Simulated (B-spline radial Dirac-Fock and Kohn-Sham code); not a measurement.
## What relativity does to the binding energies of Pa²⁺

System: the Pa²⁺ ion, configuration [Rn] 5f2 6d1.

Both columns are ΔSCF binding energies of the configuration average from a radial B-spline solver: non-relativistic Hartree-Fock with a point nucleus, and Dirac-Fock with a finite nucleus and the Coulomb interaction alone, averaged over the two j levels with weights 2j+1.

| shell | Hartree-Fock (eV) | Dirac-Fock (eV) | shift (eV) | shift (%) |
| --- | --- | --- | --- | --- |
| 1s | 98797.1 | 113320.5 | +14523.43 | +14.70 |
| 2s | 17234.6 | 21230.2 | +3995.61 | +23.18 |
| 2p | 16641.6 | 18013.1 | +1371.57 | +8.24 |
| 3s | 4387.7 | 5411.6 | +1023.87 | +23.33 |
| 3p | 4099.2 | 4490.0 | +390.84 | +9.53 |
| 3d | 3565.9 | 3535.0 | -30.93 | -0.87 |
| 4s | 1141.0 | 1415.5 | +274.49 | +24.06 |
| 4p | 1007.5 | 1106.1 | +98.65 | +9.79 |
| 4d | 760.4 | 747.2 | -13.19 | -1.74 |
| 4f | 417.2 | 380.3 | -36.95 | -8.86 |
| 5s | 269.3 | 332.5 | +63.23 | +23.48 |
| 5p | 215.9 | 234.1 | +18.21 | +8.43 |
| 5d | 121.6 | 114.8 | -6.79 | -5.58 |
| 5f | 24.70 | 18.34 | -6.36 | -25.75 |
| 6s | 54.86 | 66.67 | +11.81 | +21.53 |
| 6p | 38.00 | 40.39 | +2.40 | +6.31 |
| 6d | 18.06 | 16.91 | -1.15 | -6.35 |

Relativity binds 1s, 2s, 2p, 3s, 3p, 4s, 4p, 5s, 5p, 6s, 6p more strongly, among those listed most of all 4s in relative terms, and 3d, 4d, 4f, 5d, 5f, 6d more weakly, because the contracted s and p shells screen the nucleus better.

Values without a named source are computed, but for edge energies of neutral atoms, which are taken from tables.
